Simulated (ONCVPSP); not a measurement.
Logarithmic derivatives: Ta, ONCV

tantalum, optimised norm-conserving Vanderbilt (ONCV), made with ONCVPSP 4.0.1 (PBEsol, scalar-relativistic). Core [Kr] 4d10 4f14, reference 5s2 5p6 5d3 6s2. Waves: 5s+6s: rc 1.85 bohr, ncon 3, nbas 6, qcut 6.4 1/bohr, 2 projectors; 5p: rc 1.45 bohr, ncon 3, nbas 7, qcut 6.6 1/bohr, 3 projectors, debl 2.2 Ha; 5d: rc 2.10 bohr, ncon 4, nbas 7, qcut 5.3 1/bohr, 2 projectors, debl 1.5 Ha; f scattering state at 0.19 Ha: rc 1.60 bohr, ncon 3, nbas 6, qcut 6.7 1/bohr, 2 projectors, debl 1.7 Ha. Local part: polynomial inside 1.05 bohr (lpopt 5, dvloc0 4 Ha). Core correction: Teter function fitted to the true core (icmod 2), fcfact 0.7.

The phase is arctan(r·R′/R) of the radial function R(r), unwrapped; energies in Ha, scanned from -4 to 5 Ha. A pole is an energy at which the radial function vanishes at the test radius. The pseudo phase is shifted by a multiple of π to meet the all-electron one at the reference energy, and phase errors are pseudo minus all-electron; the curves can meet again beyond the range given. Levels narrower than the energy grid can be missing from the lists of poles.

Problem. For each channel, where are the poles, and over which energies does the pseudopotential scatter like the atom?

Solution.

| channel | radius (bohr) | reference energy (Ha) | poles, all-electron | poles, pseudo | unbroken range about the reference energy with phases within 0.05 rad | phase error 1 Ha above the reference energy (rad) |
| --- | --- | --- | --- | --- | --- | --- |
| s | 1.88 | -0.20 | -2.41, 4.97 | -2.41, 2.58 | below 2.3 | -0.008 |
| p | 1.47 | -1.45 | 0.70 | 0.70 | the whole range | +0.000 |
| d | 2.13 | -0.13 | 0.72 | 0.72 | the whole range | +0.000 |
| f | 1.63 | 0.19 | -0.81 | -0.37 | -0.2 to 4.6 | +0.005 |

Note: ghosts flagged at negative energy: f at -9.2 eV; GHOST(+) flagged for s at 71.1 eV, p at 477.5 eV. A true bound ghost makes a file unfit for plane-wave use.

Phases in the s channel:

```csv
E (Ha),all-electron,pseudo
-3.98,1.197,1.197
-3.74,1.136,1.136
-3.50,1.026,1.026
-3.26,0.763,0.763
-3.02,-0.157,-0.157
-2.78,-1.190,-1.190
-2.54,-1.494,-1.494
-2.30,-1.619,-1.619
-2.06,-1.694,-1.694
-1.82,-1.748,-1.748
-1.58,-1.795,-1.795
-1.34,-1.841,-1.841
-1.10,-1.889,-1.889
-0.86,-1.945,-1.945
-0.62,-2.013,-2.013
-0.38,-2.102,-2.102
-0.14,-2.224,-2.224
0.10,-2.401,-2.402
0.34,-2.668,-2.669
0.58,-3.042,-3.046
0.82,-3.463,-3.471
1.06,-3.811,-3.822
1.30,-4.050,-4.064
1.54,-4.209,-4.225
1.78,-4.318,-4.338
2.02,-4.396,-4.423
2.26,-4.455,-4.498
2.50,-4.500,-4.608
2.74,-4.537,-7.433
2.98,-4.567,-7.647
3.22,-4.593,-7.698
3.46,-4.615,-7.729
3.70,-4.634,-7.754
3.94,-4.652,-7.774
4.18,-4.667,-7.792
4.42,-4.682,-7.807
4.66,-4.696,-7.822
4.90,-4.709,-7.835
```

Timing: the ONCVPSP run behind this needed 14 s on one thread (processor not recorded).
